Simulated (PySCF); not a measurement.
Ionisation energy of Sg(77+) by level of theory

Sg(77+) [Ar] 3d10 4s1 (2S) → Sg(78+) [Ar] 3d10 (1S), as a difference of total energies. Computed with PySCF 2.14 in an even-tempered Gaussian basis (17 s from 15 bohr⁻², ratio 2.5; 11 p from 20 bohr⁻², ratio 2.5; 7 d from 35 bohr⁻², ratio 2.5; 4 f from 85 bohr⁻², ratio 2.7; 4 g from 130 bohr⁻², ratio 2.7), with the non-relativistic Hamiltonian (point nucleus). Correlated levels: outer shells: [Ne] frozen; virtual orbitals above 40 to 60 times the deepest correlated orbital energy dropped. The calculations carry no spin-orbit coupling.

| method | ionisation energy (eV) |
| --- | --- |
| UHF | 5976.5 |
| LDA | 5985.1 |
| PBE | 5987.5 |
| PBE0 | 5984.9 |
| r2SCAN | 5978.1 |
| BP86 | 5985.5 |
| M06 | 5978.3 |
| MP2 (outer shells) | 5977.7 |
| SCS-MP2 (outer shells) | 5977.5 |

The gap to the reference is mostly relativistic.

For comparison: 6950 ± 120 eV (theoretical estimate listed by NIST; NIST Atomic Spectra Database, ionization energies).
